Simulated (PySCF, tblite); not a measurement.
Isomers of C6H9FSSi, one GFN2-xTB conformer each. Single-point energies are computed at PBE0/pcSseg-1 (PySCF, gas phase, no added dispersion term), electronic only.

**Question.** Rank them by PBE0/pcSseg-1 energy, lowest first (kcal/mol).
A. `[CH3:1][C:2]#[C:3]/[C:4]([CH3:5])=[C:6](/[F:7])[SiH2:8][SH:9]` with C4–C6–Si8–S9 -54°, C6–Si8–S9–H -50°
B. `[CH:1]#[C:2][C@@:3]1([F:4])[CH2:5][S:6][SiH2:7][C@@H:8]1[CH3:9]` with C2–C3–C5–S6 168°, C3–C5–S6–Si7 -15°, C5–S6–Si7–C8 -11°, S6–Si7–C8–C9 157°
C. `[CH3:1][S:2][C:3]1=[CH:4][CH:5]=[C:6]([CH2:7][F:8])[SiH2:9]1` with C1–S2–C3–C4 180°, C5–C6–C7–F8 -176°
D. `[CH:1]#[C:2][C@@H:3]1[CH2:4][S:5][CH2:6][C@H:7]([F:8])[SiH2:9]1` with C2–C3–C4–S5 174°, C3–C4–S5–C6 71°, C4–S5–C6–C7 -71°, S5–C6–C7–F8 -175°
E. `[CH2:1]=[CH:2][C@@H:3]1[CH2:4][Si@H:5]([F:6])[CH2:7][C:8]1=[S:9]` with C1–C2–C3–C4 21°, C2–C3–C4–Si5 -92°, C3–C4–Si5–F6 108°, C4–Si5–C7–C8 -16°, Si5–C7–C8–S9 -143°

**Answer.** E (0.0), C (47.1), B (48.0), A (53.8), D (67.0).

As drawn, the lowest has an Si–F bond, a C=S bond and a C=C bond outside aromatic rings, which the highest lacks; the highest has a C≡C bond, which the lowest lacks. Neighbours under 2.5 kcal/mol apart (CSC1=CC=C(CF)[SiH2]1 and C#C[C@@]1(F)CS[SiH2][C@@H]1C) can change places with a better method, another conformer or zero-point energy. GFN2-xTB itself gives, in the same order: 0.0, 42.2, 31.4, 38.3, 55.4. Both levels put the same isomer lowest; measured from each level's own lowest isomer, the values differ by up to 16.6 kcal/mol (C#C[C@@]1(F)CS[SiH2][C@@H]1C: 31.4 against 48.0).

**Question.** Which frontier levels, dipoles and rotational constants go with these structures?

**Answer.** 
```csv
SMILES,"HOMO (eV, PBE0/pcSseg-1)",LUMO (eV),dipole (D),"A, B, C (MHz)"
C=C[C@@H]1C[Si@H](F)CC1=S,-6.36,-2.16,1.64,"1719, 912.3, 720.8"
CSC1=CC=C(CF)[SiH2]1,-5.66,-1.57,0.29,"2711, 632.7, 519.6"
C#C[C@@]1(F)CS[SiH2][C@@H]1C,-6.86,-0.08,2.77,"1839, 1015, 778.6"
CC#C/C(C)=C(/F)[SiH2]S,-6.65,-1.11,1.72,"1097, 992.9, 569.2"
C#C[C@@H]1CSC[C@H](F)[SiH2]1,-6.89,0.22,1.15,"1687, 894.0, 616.6"
```

**Question.** What happens when harmonic zero-point energies from GFN2-xTB frequencies are added?

**Answer.** 
| SMILES | ZPE (kcal/mol) | electronic (kcal/mol) | with ZPE (kcal/mol) |
| --- | --- | --- | --- |
| C=C[C@@H]1C[Si@H](F)CC1=S | 82.9 | 0.0 | 0.0 |
| CSC1=CC=C(CF)[SiH2]1 | 79.8 | 47.1 | 44.1 |
| C#C[C@@]1(F)CS[SiH2][C@@H]1C | 80.7 | 48.0 | 45.8 |
| CC#C/C(C)=C(/F)[SiH2]S | 77.1 | 53.8 | 48.0 |
| C#C[C@@H]1CSC[C@H](F)[SiH2]1 | 80.1 | 67.0 | 64.2 |

The zero-point energies span 5.8 kcal/mol. The order is unchanged.

Wall time of the runs with 18 atoms in the input: PBE0/pcSseg-1 NMR shielding in PySCF (5 runs), 71 s to 2 min each. They ran on one thread of Arm Neoverse N1 or Intel Xeon at 2.5 GHz. The hosts were shared with other jobs.
